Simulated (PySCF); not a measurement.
An unknown is described by computed data only.

Formula: C9H9FO2.

- Rotational structure: rotational constants A, B, C: 1.726, 0.532, 0.409 GHz [GFN2-xTB]
- 13C NMR: chemical shifts (computed TMS as zero) by class: 172.6 (1 C), 171.3 (1 C), 137.5 (1 C), 135.3 (1 C), 132.4 (1 C), 126.2 (1 C), 122.9 (1 C), 64.6 (1 C), 16.0 (1 C) ppm [GIAO PBE0/pcSseg-1]
- Dipole: 0.70 D [PBE0/pcSseg-1]
- NMR, other nuclei: isotropic shieldings of nuclei other than C and H, by class: -84 (1 O), 129 (1 O), 287 (1 F) ppm [GIAO PBE0/pcSseg-1]
- 1H NMR: chemical shifts (computed TMS as zero) by class: 8.39 (1 H), 8.12 (1 H), 7.77 (1 H), 7.53 (1 H), 4.46 (2 H), 1.55 (3 H) ppm [GIAO PBE0/pcSseg-1]

The electronic properties come from PySCF, for the isolated species, density fitting. Levels stand in brackets. One conformer (not necessarily the lowest) at the GFN2-xTB geometry, without solvent, vibrations or thermal averaging. NMR values are class means; diastereotopic atoms form classes of their own.

Question: Propose a structure and show how it fits.

Answer: Numbering: `[CH3:1][CH2:2][O:3][C:4](=[O:5])[c:6]1[cH:7][cH:8][cH:9][c:10]([F:11])[cH:12]1`. Its formula, C9H9FO2, gives 5 degrees of unsaturation: 1 ring and 4 π bonds in the structure found (Kekulé form). 9 carbons fall into 9 classes; from least to most shielded: aromatic C–F carbon [C10] (172.6 ppm), ester carbonyl carbon [C4] (171.3 ppm), substituted aromatic carbon [C6] (137.5 ppm), aromatic CH carbon [C8] (135.3 ppm), aromatic CH carbon [C7] (132.4 ppm), aromatic CH carbon [C9] (126.2 ppm), aromatic CH carbon [C12] (122.9 ppm), chain sp3 carbon bound to oxygen [C2] (64.6 ppm), methyl carbon [C1] (16.0 ppm). Hydrogen classes from least to most shielded: 1 H on an aromatic CH carbon, C7 (8.39 ppm), 1 H on an aromatic CH carbon, C12 (8.12 ppm), 1 H on an aromatic CH carbon, C8 (7.77 ppm), 1 H on an aromatic CH carbon, C9 (7.53 ppm), 2 H on an sp3 carbon bound to oxygen, C2 (4.46 ppm), 3 H on a methyl carbon, C1 (1.55 ppm). The other shieldings belong to: -84 ppm, ester carbonyl oxygen [O5]; 129 ppm, ester single-bonded oxygen [O3]; 287 ppm, aryl fluorine [F11]. The optimised geometry has point group Cs and is an asymmetric top. Structure: `CCOC(=O)c1cccc(F)c1`. Computed isomers that give other values at the same levels: `CCOC(=O)c1ccccc1F` (13C chemical shifts (computed TMS as zero) by class: 173.2 (1 C), 171.7 (1 C), 140.7 (1 C), 140.5 (1 C), 128.6 (1 C), 123.4 (1 C), 122.7 (1 C), 63.5 (1 C), 16.5 (1 C) ppm); `CCOC(=O)c1ccc(F)cc1` (13C chemical shifts (computed TMS as zero) by class: 176.3 (1 C), 171.2 (1 C), 139.2 (2 C), 130.9 (1 C), 120.9 (2 C), 64.4 (1 C), 16.0 (1 C) ppm); `COc1cc(C(=O)F)ccc1C` (13C chemical shifts (computed TMS as zero) by class: 166.4 (1 C), 164.7 (1 C), 143.2 (1 C), 135.5 (1 C), 130.9 (1 C), 128.1 (1 C), 117.2 (1 C), 56.5 (1 C), 20.9 (1 C) ppm). The assignments are read from this structure; whether some other isomer fits the data as well wasn't checked.

Conformer computed: `[CH3:1][CH2:2][O:3][C:4](=[O:5])[c:6]1[cH:7][cH:8][cH:9][c:10]([F:11])[cH:12]1`: C1–C2–O3–C4 180°, C2–O3–C4–O5 0°, O3–C4–C6–C7 180°.

Cost: 4 timed runs behind this (PBE0/pcSseg-1 NMR shielding; inputs of 21 atoms) took 63 s to 2.7 min of wall time each, on one thread (processor not recorded).
